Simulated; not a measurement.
`[SiH3]CC[SiH3]` + `[OH][Al]([SH])[SH]` → `[SiH3][O][Al]([SH])[SH]` + `CC[SiH3]`  (ligand exchange at the Si–C bond)

Computed with an electronic-structure code on PBE0-D4/def2-TZVP structures; ΔE is electronic, products minus reactants. CCSD(T)/CBS is the MP2 limit (def2-TZVPP, def2-QZVPP) plus CCSD(T) − MP2 in def2-TZVPP, frozen cores. DFT in def2-TZVPP. Each species was taken in one conformer, which may not be the lowest.

```
          level  ΔE (kJ/mol)
        ωB97M-V       -117.1
CCSD/def2-TZVPP       -123.3
```

Question: What does CCSD(T)/CBS give? (Best estimate.)

Answer: the program gave: -118.3 kJ/mol. The listed levels differ from it by 1.2, -5.0 kJ/mol.

Largest T1 diagnostic among the species: 0.012.

In def2-TZVPP, CCSD(T) changes the Hartree–Fock value by +26.4 kJ/mol (the triples alone add +3.8 kJ/mol) and MP2 changes it by +25.8 kJ/mol. From PBE to PBE0 (25 % exact exchange), in def2-TZVPP and without D4, ΔE moves by −6.6 kJ/mol.

CCSD(T)/CBS has its own doubt, a few kJ/mol and more with outer-core shells, so smaller differences from it don't rank the levels.

Wall times of runs on species here (7 to 14 atoms): PBE0-D4/def2-TZVPP single point (4 runs), 2.4 to 4.3 s each; PBE0-D4/def2-TZVP vibrational analysis (3 runs), 75 s to 2.7 min each. They ran on 2 to 4 threads of AMD EPYC 7B13 (where recorded). Some hosts were shared, and the program was a development build.
